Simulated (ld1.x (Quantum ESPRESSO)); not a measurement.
# As (Z = 33): TM semilocal pseudisation with BLYP, scalar-relativistic reference atom.

* Element: arsenic (As)
* Generator: ld1.x (Quantum ESPRESSO) 7.5
* Type: norm-conserving Troullier–Martins (semilocal form)
* Functional: BLYP
* Relativity: scalar-relativistic
* Frozen core: [Ar]
* Valence charge: 15
* Reference configuration: 3d10 4s2 4p2.5 (charge +0.5)
* Partial waves: 4s (bound): rc 1.50 bohr; 3d (bound): rc 0.85 bohr; 4p (bound): rc 1.45 bohr
* Local potential: the p channel
* Core correction: a·sin(br)/r model core, default radius (core density twice the valence density)

All-electron outer shells of the reference configuration (BLYP, scalar-relativistic, ld1.x):

```
shell  level (eV)  outermost node (bohr)  outermost maximum (bohr)
   3p     -138.05                   0.22                      0.52
   3d      -45.13                      –                      0.47
   4s      -18.66                   0.73                      1.59
   4p       -8.97                   0.78                      1.92
```

Q: Tests: 3d10 4s2 4p3; 3d10 4s2 4p2; 3d10 4s2 4p1; 3d10 4s2 4p0; 3d9 4s2 4p4; 3d10 4s1 4p4; 3d10 4s2 4p3.3. Which has the largest error in its energy relative to the reference configuration, and how large is it?

A: 3d9 4s2 4p4, with -581 meV (all-electron minus pseudo) on +36.62 eV.

The run behind this needed 3 s of wall time on one thread (processor not recorded).
